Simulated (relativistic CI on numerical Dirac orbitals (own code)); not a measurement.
## Am7+: M4,5 absorption edge

Computed with this model: Dirac-Coulomb-Breit CI, orbitals from a KLI potential per configuration, model QED (radiative potential, 1s self-energy scaled to tabulated hydrogen-like ionisation energies), multiplet model of core-to-valence dipole absorption, unscaled Slater integrals; configurations [Rn] 5f2 → [Ar] 3d9 4s2 4p6 4d10 4f14 5s2 5p6 5d10 5f3 6s2 6p6; 300 K; Lorentzian 4.5 eV and Gaussian 0.5 eV FWHM. Energies are those of the free ion, without screening or charge transfer. The configuration is assumed, with all valence electrons in the open shell; the free ion's ground configuration is another. The branching ratio is the share of the lower-energy edge in the whole absorption, uncertain by about 0.02 where the edges overlap. S is read from ⟨S²⟩ = S(S + 1).

Case free ion, the dichroism is that of the ground state at zero temperature, magnetised by magnetic field 10 T along z. The dichroism I(Δm = −1) − I(Δm = +1), over the sum of the three polarisations, integrates to -0.0053 on the lower edge and -0.1187 on the upper edge. The branching ratio is 0.694.

Problem. Use the orbital sum rule with 12 holes to get ⟨Lz⟩.

Solution. For a d → f edge ⟨Lz⟩ = 3 × n_h × (sum of both integrals) in this sign convention = -4.46; the ground state itself has ⟨Lz⟩ = -4.70 and ⟨Sz⟩ = 0.70. The rule assumes one radial integral for both edges, which relativistic orbitals only approach.
